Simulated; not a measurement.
Task: Coherent X-ray form factor from a spherical all-electron density. Calculated with a radial shooting solver on a logarithmic mesh with Libxc functionals: Dirac Kohn-Sham, LDA (Slater exchange, Perdew-Wang correlation), spin-unpolarised, spherical densities, finite nucleus; Fermi nuclear charge, rms radius of each element as measured or else 0.836 A^(1/3) + 0.57 fm.

sin(theta)/lambda (1/angstrom)  f0 (electrons)
0.05                                    66.833
0.1                                     66.338
0.15                                    65.529
0.2                                     64.429
0.25                                    63.067
0.3                                     61.480
0.4                                     57.788
0.5                                     53.675
0.6                                     49.435
0.8                                     41.411
1                                       34.650
1.25                                    28.077
1.5                                     23.202
2                                       17.145

The species is in the configuration that NIST lists as its ground one. Which atom or ion scatters so?

Result: The thorium ion Th23+, [Kr] 4d10 4f14 5s2 5p5. Extrapolating in s^2 from the first two rows gives f0(0) = 67.0, near the electron count 67; among species with that count, the fall with angle is slower the higher Z, and the table is that of Z = 90; from so few rows the species is fixed only to a neighbour or two.

Time and hardware: the calculation behind this took 0.15 s (wall time) on one thread (processor not recorded).
